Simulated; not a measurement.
All-electron atom: Cu18+ in [Ne] 3s1. Calculated with a radial shooting solver on a logarithmic mesh with Libxc functionals: non-relativistic Kohn-Sham, BLYP, spin-polarised, spherical densities, point nucleus; open shells are filled with parallel spins first.

Unscreened Slater integrals over Kohn-Sham orbitals (hartree). They are taken over the spin-up orbitals.

integral,value
"F0(3s,3s)",1.5274
"F0(3s,2p)",2.0019
"G1(3s,2p)",0.20427
"F0(3s,2s)",1.9586
"G0(3s,2s)",0.16140
"F0(3s,1s)",2.2700
"G0(3s,1s)",0.10636
"F0(2p,2p)",4.4715
"F2(2p,2p)",2.1222
"F0(2p,2s)",4.0899
"G1(2p,2s)",2.3379
"F0(2p,1s)",6.1013
"G1(2p,1s)",1.0686
"F0(2s,2s)",3.8466
"F0(2s,1s)",5.3931
"G0(2s,1s)",0.50291
"F0(1s,1s)",17.766

Timing: the run behind this needed 0.1 s of wall time on one thread (processor not recorded).
